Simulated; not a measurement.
A set of 12 reactions (substitution), with CCSD(T)/CBS values in kJ/mol:

```tsv
reaction	ΔE
`CN[SiH2]CCl` + `OC[SiH2]O` → `COC[SiH2]O` + `N[SiH2]CCl`	1.0
`C[Se][Zr]([F])([F])[Cl]` + `NCN` → `CNCN` + `[F][Zr]([F])([Cl])[SeH]`	22.7
`CC[SiH2]PO` + `OBF` → `CCOBF` + `OP[SiH3]`	77.0
`N=C(Cl)CO` + H₂S → `OCS` + `N=CCl`	57.3
`FC1=C[SiH2]1` + `[NH2][GeH3]` → `[GeH3][NH]C1=C[SiH2]1` + H–F	-73.3
`BN(C)[SiH2]C` + `O=CO` → `COC=O` + `BN[SiH2]C`	8.1
`CC(F)OC=N` + `CBO` → `CBOC` + `N=COCF`	99.5
`C[SiH](F)CF` + `CC(N)=O` → `CNC(C)=O` + `FC[SiH2]F`	76.5
`C[O][Cd][OH]` + `C=CNC` → `C=CN(C)C` + `[OH][Cd][OH]`	-53.8
`O[SiH2]CC[SiH3]` + `B[AsH2]` → `B[AsH]C[SiH3]` + `C[SiH2]O`	-36.0
`CO[SiH](C)C` + `C[SiH](O)S` → `CO[SiH](C)S` + `CO[SiH2]C`	106.6
`CC(C)[O][In]([Cl])[Cl]` + NH₃ → `CC(C)N` + `[OH][In]([Cl])[Cl]`	0.1
```

Computed with an electronic-structure code on PBE0-D4/def2-TZVP structures; ΔE is electronic, products minus reactants. CCSD(T)/CBS adds triple-zeta CCSD(T) − MP2 to the extrapolated MP2 energy (def2 sets, frozen cores). This one scheme is used for every species. DFT in def2-TZVPP. B3LYP here is the variant with VWN-RPA as its local correlation; programs differ in this. Elements past krypton have def2 core potentials. For As, Cd, Ge, In, Se, Zr outer-core shells are correlated without core-valence functions, which leaves a few kJ/mol of doubt a bond. Scalar relativity is left out up to krypton. Each species was taken in one conformer, which may not be the lowest. Close contacts that the SMILES don't draw, and that count in the energies: H···Zr 2.72 Å in `C[Se][Zr]([F])([F])[Cl]`.

Give the mean, mean absolute and largest difference (level minus CCSD(T)/CBS, kJ/mol) for: r2SCAN-D4, PBE0-D4, B3LYP-D4, ωB97X-V, ωB97M-V, B2PLYP, PBE, r2SCAN, PBE0, CCSD/def2-TZVPP, MP2/def2-QZVPP, SCS-MP2/def2-QZVPP, MP2/CBS(def2), CCSD/CBS(def2). (Estimate.)

The calculation gave: 
| level | mean | mean absolute | largest |
| --- | --- | --- | --- |
| r2SCAN-D4 | 1.1 | 3.6 | 9.4 |
| PBE0-D4 | 0.4 | 2.6 | 6.2 |
| B3LYP-D4 | -1.0 | 4.7 | 10.0 |
| ωB97X-V | -0.6 | 5.1 | 12.9 |
| ωB97M-V | 1.1 | 3.2 | 12.2 |
| B2PLYP | -1.5 | 4.8 | 10.4 |
| PBE | -0.5 | 5.6 | 15.0 |
| r2SCAN | 0.8 | 4.1 | 11.8 |
| PBE0 | -0.5 | 4.5 | -9.7 |
| CCSD/def2-TZVPP | -0.7 | 3.2 | 6.4 |
| MP2/def2-QZVPP | 0.3 | 4.5 | -11.3 |
| SCS-MP2/def2-QZVPP | -1.4 | 1.8 | -4.2 |
| MP2/CBS(def2) | 0.6 | 5.3 | -13.1 |
| CCSD/CBS(def2) | -0.4 | 1.6 | -3.5 |

The largest T1 diagnostic in the set is 0.017, for `C[O][Cd][OH]` (customary mark 0.02).

CCSD(T)/CBS is a level of theory with its own doubt, and the functionals carry their triple-zeta basis error, so these figures describe this set and don't rank the functionals.

Wall-clock times of runs on species here (2 to 15 atoms): PBE0-D4/def2-TZVPP single point (48 runs), 0.15 to 8 s each on 2 to 4 threads, plus one NVIDIA H100 GPU for 4 of the runs; wB97X-V/def2-TZVPP single point (48 runs), 0.4 to 12 s each on 2 to 4 threads, plus one NVIDIA H100 GPU for 4 of the runs; MP2/def2-QZVPP single point (40 runs), 1.9 to 39 s each on 2 to 4 threads, plus one NVIDIA H100 GPU for 4 of the runs; PBE0-D4/def2-TZVP vibrational analysis (40 runs), 1.2 s to 4 min each on 2 to 4 threads, plus one NVIDIA H100 GPU for 2 of the runs. They ran on various AMD EPYC, Arm Neoverse and Intel Xeon processors (where recorded). Some hosts and some GPUs were shared, so the times are rough. The program was a development build.
